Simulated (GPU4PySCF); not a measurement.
GPU4PySCF input for C₇H₁₈O₃Si, SMILES CCO[Si](C)(OCC)OCC, PBE-D3(BJ)/def2-TZVP. The structure is a stationary point at PBE-D3(BJ)/def2-TZVP. The isomer is the one that the SMILES or the coordinates give; other isomers of the formula were not compared. Other conformers were not sampled.

```python
import numpy as np
import cupy as cp
from pyscf import gto, lo
from gpu4pyscf import dft
from gpu4pyscf.properties import polarizability, raman as raman_tools
from pyscf.hessian import thermo

mol = gto.M(
    atom='''
    C    -2.43371612   -2.72601032    1.24936106
    C    -2.22128061   -1.42870073    0.49275495
    O    -0.88454812   -1.39766030   -0.01966026
    Si   -0.16364863   -0.05961874   -0.66020666
    C    -0.73009796    0.34169108   -2.38626144
    O    -0.50568364    1.16700095    0.40616420
    C    -0.04293903    2.50814298    0.22193478
    C    -0.27283502    3.29622084    1.49765001
    O     1.45501919   -0.35712253   -0.75791700
    C     2.23532926   -0.75911775    0.37749949
    C     3.70704701   -0.68729369    0.01925720
    H    -1.73561779   -2.79720923    2.09516051
    H    -3.46072524   -2.77741710    1.64001738
    H    -2.26763505   -3.59005272    0.59088044
    H    -2.93956041   -1.35424062   -0.34472532
    H    -2.38705906   -0.56091941    1.15356094
    H    -0.22582952    1.23905518   -2.77268671
    H    -0.50729025   -0.49081063   -3.06778695
    H    -1.81414848    0.52501327   -2.40850450
    H     1.03121704    2.50632474   -0.03948291
    H    -0.58590983    2.97714527   -0.61916173
    H     0.06510967    4.33555296    1.37345422
    H    -1.34069415    3.30585566    1.75722651
    H     0.28070548    2.84713843    2.33413602
    H     2.01352735   -0.10225862    1.23791238
    H     1.95305541   -1.78608216    0.66533995
    H     3.92838876   -1.34325415   -0.83419362
    H     4.32429523   -1.00552999    0.87230584
    H     3.99190690    0.33901237   -0.25243080
    ''',
    basis='def2-TZVP',
    charge=0,
    spin=0,
    max_memory=12000,
    verbose=3,
)
mf = dft.RKS(mol, xc='pbe').density_fit(auxbasis='def2-universal-jkfit')
mf.disp = 'd3bj'
mf.grids.atom_grid = (99, 590)
mf.conv_tol = 1e-11
mf.max_cycle = 100
mf.kernel()
# [left out here: the lines that compute and print the analytic Hessian (its translational invariance restored by hand, since the grid's response is missing), thermochemistry and intensities]
```

It prints:

```
converged SCF energy = -792.341276563126

WARN: DFTD3 does not support analytical Hessian, using finite difference


WARN: Mole.unit (angstrom) is changed to Bohr

temperature 298.1500 [K]
pressure 101325.00 [Pa]
Rotational constants [GHz] 0.81870 0.67407 0.50355
Symmetry number 1
Zero-point energy (ZPE) 0.24290 [Eh]   637729.653 [J/mol]
                           tot       elec      trans        rot        vib
Entropy [J/mol/K]       585.955      0.000    173.393    131.486    281.076
Cv [J/mol/K]            236.789      0.000     12.472     12.472    211.846
Cp [J/mol/K]            245.104      0.000     20.786     12.472    211.846
Internal energy [J/mol]                      3718.434   3718.434 674656.253
Internal energy [Eh]   -792.08148  -792.34128
Enthalpy [J/mol]                             6197.391   3718.434 674656.253
Enthalpy [Eh]          -792.08054
Gibbs free energy [J/mol]                  -45499.622 -35484.010 590853.331
Gibbs free energy [Eh] -792.14708
mode   freq/cm-1   IR/(km/mol)
   1       13.17         0.047
   2       20.95         0.120
   3       21.57         0.063
   4       45.47         0.965
   5       49.74         1.282
   6       65.71         2.418
   7       87.54         1.447
   8      110.07         2.662
   9      122.23         0.074
  10      142.91         0.803
  11      205.43         0.527
  12      221.08         4.196
  13      243.20         1.621
  14      253.38         1.299
  15      257.14         1.351
  16      283.88         8.325
  17      304.94         6.644
  18      318.19        12.505
  19      384.05        19.790
  20      412.35         7.201
  21      430.02        11.639
  22      637.44         2.513
  23      723.16         1.447
  24      727.84         5.633
  25      772.80        88.152
  26      786.38         2.634
  27      788.30         5.144
  28      789.25         1.384
  29      808.22        82.911
  30      822.66        79.337
  31      936.98        36.287
  32      951.95       105.518
  33      960.26       108.170
  34     1073.33       336.558
  35     1075.15       455.201
  36     1084.13        26.332
  37     1087.83        29.662
  38     1089.37        65.457
  39     1102.97       113.288
  40     1136.93        10.276
  41     1137.27         3.429
  42     1137.80         1.737
  43     1239.77        53.020
  44     1263.76         0.534
  45     1267.04         0.443
  46     1267.79         0.011
  47     1343.70         1.447
  48     1344.59         1.153
  49     1345.06         1.066
  50     1363.47        17.349
  51     1365.94        25.824
  52     1366.77        24.995
  53     1405.23         2.674
  54     1409.05         3.266
  55     1429.80         6.654
  56     1429.85         6.352
  57     1430.12         6.690
  58     1444.37         3.302
  59     1445.92         1.133
  60     1446.49         2.255
  61     1465.90         2.857
  62     1467.63         1.311
  63     1469.37         0.696
  64     2917.55        47.555
  65     2921.57        50.735
  66     2931.40        34.947
  67     2948.31        30.768
  68     2968.86        15.639
  69     2969.41        26.516
  70     2974.14        22.726
  71     2974.50        22.138
  72     2974.69        15.647
  73     2979.29         2.414
  74     3047.96        22.958
  75     3048.65        24.988
  76     3049.09        25.305
  77     3052.60        26.162
  78     3053.10        24.191
  79     3053.56        28.698
  80     3056.55         9.165
  81     3064.18         6.617
max |gradient| / (hartree/bohr): 5.019108172218609e-05
APT charges: [ 0.0126  0.5764 -1.0508  2.1341 -0.3862 -1.036   0.5687  0.0129 -1.0371
  0.5543  0.0151 -0.0048 -0.0139 -0.0066 -0.0748 -0.0427  0.0222  0.0264
  0.0193 -0.0601 -0.0705 -0.0123 -0.0049 -0.0043 -0.0558 -0.0531 -0.0061
 -0.0131 -0.009 ]
```

The run converged.
